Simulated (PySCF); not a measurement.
The geometry has Ih symmetry (within 0.05 Å) and had no frequency check at the DFT level, so a distortion to lower symmetry isn't ruled out.

Cartesian coordinates (Å):
```xyz
24

B     -0.8091     1.3016     0.7325
B      0.5340     1.5578    -0.4166
B     -0.5340    -1.5577     0.4166
B      1.0275    -0.9139     0.9972
B     -1.0275     0.9139    -0.9972
B      0.8575     0.8533     1.1925
B     -0.5041    -0.2259     1.6063
B      0.8091    -1.3016    -0.7325
B     -0.8575    -0.8533    -1.1924
B      0.5041     0.2260    -1.6063
B      1.6691     0.1885    -0.2530
B     -1.6691    -0.1885     0.2530
Cl    -1.6727     2.6913     1.5144
Cl     1.1039     3.2209    -0.8612
Cl    -1.1040    -3.2208     0.8612
Cl     2.1245    -1.8893     2.0619
Cl    -2.1244     1.8893    -2.0620
Cl     1.7730     1.7641     2.4655
Cl    -1.0425    -0.4671     3.3210
Cl     1.6727    -2.6913    -1.5143
Cl    -1.7730    -1.7641    -2.4655
Cl     1.0425     0.4672    -3.3210
Cl     3.4509     0.3898    -0.5233
Cl    -3.4509    -0.3898     0.5233
```
Charge -2, spin multiplicity 1.

Problem. Estimate the HOMO and total energy that PBE0-D3(BJ)/def2-SVPD // B3LYP-D3(BJ)/def2-SVP run with PySCF 2.14.0 returns for this input.

Solution. 
```yaml
HOMO: -1.81 eV
total_energy: -158305.88 eV
```
